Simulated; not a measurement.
Input (CAM-B3LYP/def2-TZVPD):

Input:
```yaml
crystal:
  periodic: [false, false, false]
  atoms:
    - {symbol: K, position_ang: [-0.70539967, -0.28145487, -0.57490998]}
    - {symbol: O, position_ang: [1.48097262, 0.48588858, 1.20201230]}
    - {symbol: H, position_ang: [1.55481278, 1.46053390, 1.30719115]}
basis:
  gaussian:
    orbitals: def2-TZVPD
hamiltonian:
  xc: {name: CAM-B3LYP}
magnetization: {spin_polarized: true, initial_magnetization: 2}
output: {forces: true}
```

Output:

```
WARN dft: RAYON_NUM_THREADS=1 ignored (pool sized by the plan → 1); use --threads N
Functional definition: CAM-B3LYP
integrals: 0.02 GiB planned
603 factors; their error is unknown
integrals: 0.06 GiB planned
227 factors; integrals over basis functions are off by at most 4.1e-5 eV
mean field: 0.32 GiB planned
mean field evaluation 1: about -18384.7645 eV, gradient 1.9e1 eV
mean field evaluation 2: about -18384.7259 eV, gradient 2.1e1 eV
mean field evaluation 4: about -18386.1084 eV, gradient 2.6e-1 eV
mean field evaluation 8: about -18386.1777 eV, gradient 1.7e-1 eV
mean field evaluation 16: about -18386.1779 eV, gradient 2.1e-4 eV
mean field evaluation 32: about -18386.0558 eV, gradient 1.7e0 eV
mean field -18386.17789402 eV, -675.6795750063 hartree, gradient 4.7e-6 eV, S^2 2.002717; 3 other end points of the search recorded, 0 dependent functions left out
the calculation of the forces begins
reference -18386.17799113 eV, -675.6795785751 hartree; 15, 13 occupied and 70, 72 virtual orbitals, 603 factors
Total energy: -18386.17799113 eV, -675.6795785751 hartree
Atom 0 at    -0.705400    -0.281455    -0.574910 Å, force     0.019097     0.007281     0.015548 eV/Å
Atom 1 at     1.480973     0.485889     1.202012 Å, force    -0.008301     0.118082    -0.000986 eV/Å
Atom 2 at     1.554813     1.460534     1.307191 Å, force    -0.010796    -0.125363    -0.014562 eV/Å
Dipole moment:     0.226149     0.145490     0.186945 e Å
```
